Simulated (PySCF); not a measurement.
BF₂, SMILES F[B]F (connectivity only; charge and spin as stated), charge +1, multiplicity 1. Atoms are numbered in the order given.

```xyz
3

F      0.0000     0.0000     1.2321
B      0.0000     0.0000     0.0000
F      0.0000     0.0000    -1.2321
```
Charge +1, spin multiplicity 1.

Geometry: ωB97X-D3(BJ)/def2-TZVP. The multiplicity is an assumed one; other spin states were not compared. The isomer is the one that the SMILES or the coordinates give; other isomers of the formula were not compared.

Level of theory: PBE/def2-TZVPD (PySCF).

Atomic charges (e):

| atom | meta-Löwdin | IAO |
|---|---|---|
| F1 | -0.04 | ___ |
| B2 | 1.08 | ___ |
| F3 | -0.04 | ___ |

Problem. What belongs in the gaps? (An estimate is asked for; the answer gives what the named calculation found.)

Solution. 
- F1, IAO: -0.09
- B2, IAO: 1.18
- F3, IAO: -0.09
